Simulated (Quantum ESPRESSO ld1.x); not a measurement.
Problem. The mean radii <r> (bohr) of the occupied orbitals of an atom or ion are listed with their occupations. Calculated with ld1.x of Quantum ESPRESSO 7.5: non-relativistic Kohn-Sham, PBE, spin-unpolarised, spherical densities, point nucleus.

orbital  occ.      <r>
1s          2  0.01699
2s          2  0.07123
2p          6  0.06009
3s          2   0.1779
3p          6   0.1688
3d         10   0.1465
4s          2   0.3822
4p          6   0.3824
4d         10   0.3805
4f         14   0.3719
5s          2   0.8019
5p          6   0.8404
5d         10   0.9486
6s          2    1.747
6p          5    1.926

Name the element and its charge.

Solution. Z = 89, actinium, charge +4: Ac4+ in [Hg] 6p5. The 1s radius gives Z: for a bare nucleus <r> = 1.5/Z, 0.01685 bohr for Z = 89, and screening makes it slightly larger (0.01699 here). The occupations add up to 85, and the charge is Z minus that.

The run behind this took 0.8 s on one thread (processor not recorded).
